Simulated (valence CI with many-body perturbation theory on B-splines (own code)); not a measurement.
# E1 transitions of Rg²⁹⁺

Calculated by relativistic CI+MBPT: four valence electrons over a frozen Dirac-Fock core [Xe] 4f14 5d10, radial functions for each j: 7 s, 7 p, 7 d, 7 f, 4 g, 2 h, with the one-electron correlation potential Σ1, the two-electron term Σ2, the three-electron term Σ3, Breit, model QED; selected CI, second order for the rest, scaled by the run's own slope (own B-spline code, finite nucleus).

No measured spectrum was set against this ion. As an estimate, large intervals hold to a few tenths of a per cent, small ones and those within an open d or f shell to about a per cent. The start configuration was taken from a lighter ion of the sequence.

Lines 101 to 150 of 568 in falling wavelength, among levels below 318830 cm⁻¹, chosen from the strongest by gf and those to the six lowest levels. Wavelengths and rates use the calculated energies. Electric multipoles are in the length gauge, E1 and E2 with the static RPA response of the core. Weak lines are less certain than strong ones. Lines between different terms over intervals too small for the method are left out, as are lines whose strength nearly cancels. Where a level lies close to another of its J and parity, the split of strength between their lines is uncertain. The highest levels of a list are the least certain.

Levels are named by their leading jj configuration (3d3/2^4 stands for four electrons in 3d with j = 3/2), which in mixed levels can hold well under half, so a name can repeat and another be missing. Letters in brackets count levels of one name in rising energy.

```tsv
λ vac (Å)	Upper	Lower	A (s⁻¹)	S (a.u.)
1767	(5f5/2 5f7/2^2 6s) J=3 [g]	(5f5/2 5f7/2 6s^2) J=2	1.85e+04	3.52e-04
1767	(5f5/2 5f7/2^2 6s) J=4 [b]	(5f5/2^2 5f7/2^2) J=5 [a]	5.75e+03	1.41e-04
1755	(5f5/2 5f7/2 6s^2) J=5	(5f5/2^2 5f7/2 6s) J=6 [b]	6.92e+03	2.03e-04
1750	(5f7/2^3 6s) J=5 [b]	(5f5/2^2 5f7/2^2) J=6 [f]	6.48e+03	1.89e-04
1727	(5f5/2 5f7/2^2 6s) J=7 [c]	(5f5/2^2 5f7/2^2) J=7 [b]	4.52e+03	1.73e-04
1725	(5f5/2 5f7/2^2 6s) J=6 [b]	(5f5/2^2 5f7/2^2) J=5 [a]	4.91e+03	1.62e-04
1711	(5f5/2^2 5f7/2 6s) J=3 [b]	(5f5/2^3 5f7/2) J=3 [b]	1.85e+04	3.20e-04
1704	(5f5/2 5f7/2^2 6s) J=6 [c]	(5f5/2^2 5f7/2^2) J=5 [b]	5.13e+03	1.63e-04
1698	(5f5/2^2 5f7/2 6s) J=5 [d]	(5f5/2^3 5f7/2) J=4 [b]	3.92e+04	1.04e-03
1696	(5f5/2 5f7/2^3) J=7 [a]	(5f5/2^2 5f7/2 6s) J=7 [a]	3.32e+03	1.20e-04
1694	(5f5/2 5f7/2^2 6s) J=4 [g]	(5f5/2^2 5f7/2^2) J=5 [e]	1.28e+04	2.77e-04
1690	(5f5/2^2 5f7/2 6s) J=6 [c]	(5f5/2^3 5f7/2) J=5 [b]	3.60e+04	1.12e-03
1686	(5f5/2^2 5f7/2 6s) J=2 [b]	(5f5/2^3 5f7/2) J=3 [a]	1.91e+04	2.26e-04
1685	(5f5/2^2 5f7/2^2) J=2 [d]	(5f5/2^3 6s) J=3	2.15e+04	2.54e-04
1680	(5f5/2 5f7/2^2 6s) J=5 [c]	(5f5/2^2 5f7/2^2) J=4 [b]	2.08e+04	5.35e-04
1678	(5f5/2^2 5f7/2 6s) J=5 [c]	(5f5/2^3 5f7/2) J=5 [b]	1.61e+04	4.12e-04
1667	(5f5/2 5f7/2^3) J=3 [e]	(5f5/2 5f7/2^2 6s) J=2 [d]	9.33e+03	1.49e-04
1667	(5f5/2^2 5f7/2 6s) J=4 [c]	(5f5/2^3 5f7/2) J=3 [b]	1.11e+04	2.29e-04
1661	(5f7/2^3 6s) J=6	(5f5/2 5f7/2^3) J=5 [a]	5.98e+03	1.76e-04
1657	(5f7/2^3 6s) J=4 [b]	(5f5/2 5f7/2^3) J=3 [d]	6.01e+03	1.22e-04
1638	(5f7/2^3 6s) J=6	(5f5/2 5f7/2^3) J=6 [a]	1.57e+04	4.44e-04
1638	(5f5/2 5f7/2^2 6s) J=2 [e]	(5f5/2 5f7/2 6s^2) J=2	1.15e+04	1.24e-04
1637	(5f7/2^2 6s^2) J=6	(5f5/2 5f7/2^2 6s) J=5 [c]	4.61e+03	1.30e-04
1634	(5f5/2 5f7/2^2 6s) J=4 [g]	(5f5/2 5f7/2 6s^2) J=5	1.20e+04	2.34e-04
1632	(5f5/2^2 5f7/2^2) J=6 [d]	(5f5/2^2 5f7/2 6s) J=5 [a]	1.15e+04	3.20e-04
1631	(5f5/2 5f7/2^2 6s) J=4 [g]	(5f5/2^2 5f7/2^2) J=3 [e]	1.72e+04	3.31e-04
1616	(5f5/2 5f7/2 6s^2) J=3	(5f5/2^2 5f7/2 6s) J=4 [c]	8.22e+03	1.20e-04
1614	(5f5/2^2 5f7/2 6s) J=8	(5f5/2^3 5f7/2) J=8	1.64e+04	5.80e-04
1599	(5f5/2 5f7/2 6s^2) J=2	(5f5/2^2 5f7/2 6s) J=3 [d]	1.43e+04	1.44e-04
1588	(5f5/2^2 5f7/2 6s) J=4 [c]	(5f5/2^3 5f7/2) J=3 [a]	1.09e+04	1.94e-04
1587	(5f7/2^3 6s) J=4 [a]	(5f5/2 5f7/2^3) J=5 [a]	1.03e+04	1.82e-04
1586	(5f5/2^3 6s) J=2 [b]	(5f5/2^4) J=2	3.98e+03	3.92e-05
1577	(5f5/2 5f7/2 6s^2) J=3	(5f5/2^2 5f7/2 6s) J=3 [b]	1.12e+04	1.52e-04
1575	(5f7/2^3 6s) J=5 [b]	(5f5/2 5f7/2 6s^2) J=6	2.14e+04	4.55e-04
1571	(5f5/2 5f7/2^2 6s) J=4 [c]	(5f5/2^2 5f7/2^2) J=5 [a]	1.68e+04	2.89e-04
1568	(5f5/2 5f7/2^3) J=4 [a]	(5f5/2^2 5f7/2 6s) J=4 [c]	7.20e+03	1.23e-04
1567	(5f5/2 5f7/2^3) J=6 [c]	(5f5/2 5f7/2^2 6s) J=7 [a]	5.95e+03	1.47e-04
1563	(5f5/2^3 5f7/2) J=4 [c]	(5f5/2^3 6s) J=5	5.48e+02	9.30e-06
1560	(5f5/2^2 5f7/2^2) J=2 [a]	(5f5/2^3 6s) J=1	1.50e+04	1.40e-04
1557	(5f5/2^2 5f7/2 6s) J=4 [d]	(5f5/2^3 5f7/2) J=4 [b]	4.55e+04	7.63e-04
1554	(5f5/2 5f7/2^2 6s) J=3 [f]	(5f5/2^2 5f7/2^2) J=3 [e]	3.98e+04	5.16e-04
1537	(5f5/2^2 5f7/2 6s) J=4 [a]	(5f5/2^3 5f7/2) J=5 [a]	1.37e+03	2.21e-05
1537	(5f5/2^2 5f7/2 6s) J=8	(5f5/2^3 5f7/2) J=7	7.73e+03	2.36e-04
1531	(5f5/2 5f7/2^2 6s) J=1 [b]	(5f5/2^2 5f7/2^2) J=0 [a]	2.50e+04	1.33e-04
1520	(5f5/2 5f7/2 6s^2) J=3	(5f5/2^2 5f7/2 6s) J=4 [b]	2.17e+04	2.63e-04
1519	(5f5/2 5f7/2 6s^2) J=6	(5f5/2^2 5f7/2 6s) J=5 [c]	1.33e+04	3.00e-04
1516	(5f7/2^3 6s) J=2 [a]	(5f5/2 5f7/2^3) J=1 [a]	1.45e+04	1.24e-04
1513	(5f5/2 5f7/2^2 6s) J=6 [d]	(5f5/2^2 5f7/2^2) J=7 [b]	1.25e+04	2.77e-04
1509	(5f5/2^2 5f7/2^2) J=2 [b]	(5f5/2^3 6s) J=2 [a]	2.71e+04	2.30e-04
1509	(5f5/2 5f7/2 6s^2) J=6	(5f5/2^2 5f7/2 6s) J=6 [c]	4.07e+04	8.96e-04
```

Time and hardware: the run behind this took 3.7 min of wall time on one thread of Intel Xeon at 2.3 GHz. The host was shared, so the time is rough.
